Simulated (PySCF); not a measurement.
An unknown gives this computed stick spectrum. The calculation used TDDFT CAM-B3LYP/def2-SVPD, vertical, gas phase, core orbitals frozen in the response (PySCF 2.14.0, density-fitted response routines). Geometries: GFN2-xTB, one conformer each.

| state | E (eV) | λ (nm) | f |
| --- | --- | --- | --- |
| S1 | 3.95 | 313.7 | 0.0004 |
| S2 | 5.20 | 238.5 | 0.010 |
| S3 | 5.30 | 234.0 | 0.0061 |
| S4 | 5.40 | 229.5 | 0.030 |
| S5 | 5.47 | 226.6 | 0.0039 |
| S6 | 6.32 | 196.1 | 0.048 |
| S7 | 6.51 | 190.5 | 0.021 |
| S8 | 6.62 | 187.1 | 0.017 |

Orbital energies (eV): HOMO-3 -9.67, HOMO-2 -8.75, HOMO-1 -8.30, HOMO -8.16, LUMO -0.19, LUMO+1 0.56, LUMO+2 1.20.

Question: Which structure fits?
A. `C=CSC[SiH2]P[SiH3]`
B. `C1([Si@H](P)[SiH3])CSC1`
C. `C=N[SiH]1SCCS1`
D. `CS[SiH2]C(F)(F)F`

Answer: C. Its S1, at 3.95 eV, is the lowest among the candidates; the nearest of the others has S1 at 4.63 eV. S1 is HOMO-2→LUMO (93%). Löwdin shares by element: HOMO sulfur 73%, carbon 7% or more, silicon 6%; LUMO carbon 39% or more, nitrogen 29%, silicon 8%, hydrogen 6% or more (atoms not listed hold the other 18%). At the same level the other candidates give, for their lowest levels:
- `[SiH3][Si@@H](P)C1CSC1`: 4.63 eV (f 0.000); 5.96 eV (f 0.042); 6.03 eV (f 0.056); 6.31 eV (f 0.031); 6.45 eV (f 0.018); T1 4.17 eV; HOMO -7.84, LUMO 0.64 eV
- `CS[SiH2]C(F)(F)F`: 5.47 eV (f 0.004); 6.28 eV (f 0.013); 6.89 eV (f 0.000); 7.15 eV (f 0.002); 7.44 eV (f 0.005); T1 5.13 eV; HOMO -8.73, LUMO 0.37 eV
- `C=CSC[SiH2]P[SiH3]`: 5.33 eV (f 0.012); 5.69 eV (f 0.115); 5.79 eV (f 0.043); 6.20 eV (f 0.007); 6.24 eV (f 0.001); T1 3.95 eV; HOMO -7.48, LUMO 0.77 eV
Triplets come from the Tamm–Dancoff approximation.

Timing: 4 timed runs behind this (TDDFT CAM-B3LYP/def2-SVPD; inputs of 12 to 18 atoms) took 71 s to 2.1 min of wall time each, on one thread of Arm Neoverse N1 or Intel Xeon at 2.7 GHz. The hosts were shared with other jobs.
